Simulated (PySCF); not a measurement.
Results of a calculation; reference values are marked as such.
# Ge2H5NOF

The system: Ge2H5NOF, a small molecule (built as: Ge site whose three back bonds go to OGeH3, F, H; end group NH); neutral, doublet. The structure, one conformer, was relaxed in the gas phase by PBE0-D3(BJ)/def2-SVP. No frequency run checks that it is a minimum.

SMILES: [NH][GeH]([F])[O][GeH3]

```
atom   x (Å)   y (Å)   z (Å)
 Ge1  -0.173  -1.306   0.584
  O2  -0.917   0.234   0.215
 Ge3  -0.126   1.777  -0.250
  F4   0.856  -1.081   1.962
  N5   0.991  -1.693  -0.806
  H6  -1.244  -2.326   0.974
  H7  -1.008   2.881   0.348
  H8  -0.109   1.846  -1.787
  H9   1.300   1.805   0.324
 H10   0.472  -2.162  -1.564
```

EPR values by unrestricted B3LYP, IGLO-III on F N O, def2-TZVP-core on Ge, pcH-1 on H (-core: s and p functions uncontracted, three tight s functions added).

Predict g and the largest hyperfine couplings. Where does the spin sit?

g = 2.0011, 2.0028, 2.0082. The spin sits on N5 (103 %, bonded to 1 Ge + 1 H) by Mulliken populations.
```
atom  isotope  isotropic (MHz)  dipolar, principal values (MHz)
  N5      14N             26.2               -42.5, -41.1, 83.6
 H10       1H            -57.9                -51.6, -8.6, 60.2
  O2      17O             -6.3                  -13.9, 6.9, 7.0
 Ge1     73Ge             18.9                  -0.8, -0.4, 1.2
  F4      19F             -3.9                -10.2, -4.8, 15.0
  H6       1H              2.8                  -3.3, -2.3, 5.6
```

How do the isotropic couplings move with BHandHLYP?

N5 26.2 to 35.5 MHz, H10 -57.9 to -66.4 MHz, O2 -6.3 to -7.8 MHz, Ge1 18.9 to 21.6 MHz.

Hyperfine couplings lack scalar relativity, which matters from Cu on.

Timing: of two timed runs behind this (inputs of 10 atoms), the shorter took 4.6 min of wall time and the longer 4.9 min, on one thread of Arm Neoverse V1. The hosts were shared, so the times are rough.
